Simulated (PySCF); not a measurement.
## Finite-field polarisability of Li- (lithium, charge -1)

[He] 2s2, closed-shell 1S. All numbers are calculated (PySCF 2.14, the non-relativistic Hamiltonian (point nucleus), in dyall-av3z (15s9p3d, 57 functions)). Frozen: 1s2. Energy changes in a uniform field (μhartree):

```tsv
axis	F (au)	HF	MP2	CCSD	CCSD(T)
x	0.00042	-101.150	-91.313	-67.168	-67.168
x	0.00084	-404.265	-366.882	-270.748	-270.748
```

(1) Derive α along x at CCSD(T) from the two fields.

(2) And the mean polarisability at each level?

The polarisability of an anion needs two sets of diffuse s and p functions; this basis lacks them, so these values show the method and not the converged property.

Answers

(1) With ΔE = −αF²/2 − γF⁴/24, α = −(16 ΔE(F) − ΔE(2F))/(6F²) = 759.6 bohr³.

(2) HF 1147, MP2 1034, CCSD 759.6, CCSD(T) 759.6 bohr³.
